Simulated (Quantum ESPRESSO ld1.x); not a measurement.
The run below uses ld1.x (Quantum ESPRESSO 7.5).

```
 &input
    atom='Np',
    iswitch=1,
    rel=2,
    dft='PZ',
    config='[He] 2s2 2p2',
    rel_dist='average',
    verbosity='high',
    lsmall=.true.,
    prefix='ld1',
    max_out_wfc=37,
    file_charge='ld1.rho',
 /
```

Command: `OMP_NUM_THREADS=1 ld1.x < ld1.in > ld1.out`

It prints, in part:

```
     Program LD1 v.7.5 starts

     --------------------------- All-electron run ----------------------------

     dirac relativistic calculation

     atomic number is 93.00
     dft =PZ   lsd =0 sic =0 latt =0  beta=0.20 tr2=1.0E-14
     Exchange-correlation= PZ
                           (   1   1   0   0   0   0   0)
     mesh =2143 r(mesh) =  99.82319 a.u. xmin = -8.00 dx = 0.00800
     1 Ry =  13.60569312 eV, c = 137.03599908

     n l j   nl                  e(Ry)          e(Ha)          e(eV)
     Spin orbit split results
     1 0 0.5 1S 1( 2.00)   -9573.976512460   -4786.988256230-130260.5863953
     2 0 0.5 2S 1( 2.00)   -2374.469046272   -1187.234523136 -32306.2971736
     2 1 0.5 2P 1( 0.67)   -2342.397847009   -1171.198923504 -31869.9462784
     2 1 1.5 2P 1( 1.33)   -2021.584710434   -1010.792355217 -27505.0611923
     Averaged results
     1 0     1S 1( 2.00)   -9573.976512460   -4786.988256230-130260.5863953
     2 0     2S 1( 2.00)   -2374.469046272   -1187.234523136 -32306.2971736
     2 1     2P 1( 2.00)   -2128.522422625   -1064.261211313 -28960.0228877

     final scf error:  6.5E-16 reached in  12 iterations

     Etot =  -29049.074784 Ry,  -14524.537392 Ha, -395232.797017 eV

     Ekin =   39168.834929 Ry,   19584.417464 Ha,  532919.148028 eV
     Encl =  -68961.992806 Ry,  -34480.996403 Ha, -938275.711265 eV
     Eh   =     969.922189 Ry,     484.961094 Ha,   13196.463652 eV
     Exc  =    -225.839096 Ry,    -112.919548 Ha,   -3072.697432 eV
```

Run on one thread of a shared host, so times are rough (Intel(R) Xeon(R) Processor @ 2.60GHz): 0.55 s of CPU time, 0.57 s wall, 12 iterations on 2143 mesh points.
